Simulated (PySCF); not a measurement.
# Bonding in `C[Si@@H](O[SiH3])O[SiH2]Cl`

Species: CH₉ClO₂Si₃.
SMILES with atom numbers: `[CH3:1][Si@@H:2]([O:3][SiH3:4])[O:5][SiH2:6][Cl:7]` (hydrogens: H8, H9, H10 on C1; H11 on Si2; H12, H13, H14 on Si4; H15, H16 on Si6)

Structure used (GFN2-xTB), in Å, numbered top down from 1:
```xyz
16
CH9ClO2Si3 angstrom
C     -0.303    2.358   -0.394
Si     0.071    0.640   -1.083
O      1.395    0.052   -0.364
Si     2.158   -1.042    0.560
O     -1.191   -0.347   -0.775
Si    -1.920   -1.430    0.167
Cl    -2.090   -0.710    2.026
H      0.517    3.043   -0.583
H     -1.195    2.774   -0.853
H     -0.468    2.327    0.680
H      0.268    0.514   -2.518
H      3.487   -0.460    0.725
H      2.183   -2.310   -0.172
H      1.441   -1.185    1.827
H     -3.240   -1.566   -0.430
H     -1.122   -2.648    0.217
```

Bond orders from the PBE0/pcSseg-1 density (PySCF). Geometry: GFN2-xTB, one conformer, isolated molecule.

(1) How far do the computed orders between heavy atoms stray from the drawn ones?

(2) Set the Mayer orders of the bonds beside their lengths.

## Answers

(1) The largest departure is 0.113, at Si2–O5 (drawn single, 0.887).

(2) 
```json
{"bond": "C1–Si2", "drawn as": "single", "length (Å)": "1.888", "Mayer order": "0.948"}
{"bond": "Si2–O3", "drawn as": "single", "length (Å)": "1.617", "Mayer order": "0.945"}
{"bond": "O3–Si4", "drawn as": "single", "length (Å)": "1.623", "Mayer order": "0.906"}
{"bond": "Si2–O5", "drawn as": "single", "length (Å)": "1.632", "Mayer order": "0.887"}
{"bond": "O5–Si6", "drawn as": "single", "length (Å)": "1.609", "Mayer order": "0.985"}
{"bond": "Si6–Cl7", "drawn as": "single", "length (Å)": "2.001", "Mayer order": "0.985"}
{"bond": "C1–H8", "drawn as": "single", "length (Å)": "1.085", "Mayer order": "0.958"}
{"bond": "C1–H9", "drawn as": "single", "length (Å)": "1.086", "Mayer order": "0.957"}
{"bond": "C1–H10", "drawn as": "single", "length (Å)": "1.088", "Mayer order": "0.953"}
{"bond": "Si2–H11", "drawn as": "single", "length (Å)": "1.455", "Mayer order": "0.910"}
{"bond": "Si4–H12", "drawn as": "single", "length (Å)": "1.460", "Mayer order": "0.939"}
{"bond": "Si4–H13", "drawn as": "single", "length (Å)": "1.464", "Mayer order": "0.928"}
{"bond": "Si4–H14", "drawn as": "single", "length (Å)": "1.463", "Mayer order": "0.923"}
{"bond": "Si6–H15", "drawn as": "single", "length (Å)": "1.455", "Mayer order": "0.927"}
{"bond": "Si6–H16", "drawn as": "single", "length (Å)": "1.457", "Mayer order": "0.922"}
```

Bonds between the same two heavy elements. O–Si: lowest Si2–O5 (0.887, 1.632 Å), highest O5–Si6 (0.985, 1.609 Å).

Sum the orders of all bonds at each heavy atom with more than one neighbour and set the sums beside the valence in the SMILES.

C1 3.816 (drawn 4), Si2 3.690 (drawn 4), O3 1.851 (drawn 2), Si4 3.696 (drawn 4), O5 1.872 (drawn 2), Si6 3.819 (drawn 4). Orders between atoms that aren't bonded are not in these sums.

For a closed shell the Mayer order of atoms A and B is Σ (PS)μν (PS)νμ over the basis functions μ on A and ν on B, with P the density and S the overlap matrix.

Cost: the PBE0/pcSseg-1 NMR shielding run behind this (16 atoms in its input) took 60 s of wall time on one thread of Arm Neoverse N1, with a peak memory of 0.86 GiB. The host was shared with other jobs, which can slow a run.
